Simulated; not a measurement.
Reaction (substitution at a C–Al bond): `[OH][GaH][CH2][AlH2]` + CH₃OH → `CO[CH2][GaH][OH]` + `[AlH3]`

Gas-phase electronic energies from the program, PBE0-D4/def2-TZVP geometries. CBS: MP2 limit from def2 TZ/QZ plus the TZ coupled-cluster correction, frozen cores. This one scheme is used for every species. For Ga outer-core shells are correlated without core-valence functions, which leaves a few kJ/mol of doubt a bond. Scalar relativity is left out up to krypton. Each species was taken in one conformer, which may not be the lowest.

| species | MP2/CBS(def2) energy (Eh) |
| --- | --- |
| `[OH][GaH][CH2][AlH2]` | -2282.75814 |
| CH₃OH | -115.58363 |
| `CO[CH2][GaH][OH]` | -2154.53536 |
| `[AlH3]` | -243.75528 |

(1) Work out ΔE.

Largest T1 diagnostic among the species: 0.014.

## Answers

(1) ΔE = (-2154.53536) + (-243.75528) − (-2282.75814) − (-115.58363) = 0.05113 Eh = +1.39 eV. CCSD(T)/CBS gives +1.31 eV.

From PBE to PBE0 (25 % exact exchange), in def2-TZVPP and without D4, ΔE moves by +0.05 eV. In def2-TZVPP, CCSD(T) changes the Hartree–Fock value by +0.09 eV (the triples alone add +0.00 eV) and MP2 changes it by +0.17 eV.

Wall-clock times of runs on species here (4 to 12 atoms): PBE0-D4/def2-TZVPP single point (4 runs), 0.35 to 5 s each; CCSD(T)/def2-TZVPP single point (4 runs), 0.85 s to 5.6 min each. They ran on 2 to 4 threads of Arm Neoverse N1 or Arm Neoverse V1 (where recorded). Some hosts were shared, so the times are rough. The program was a development build.
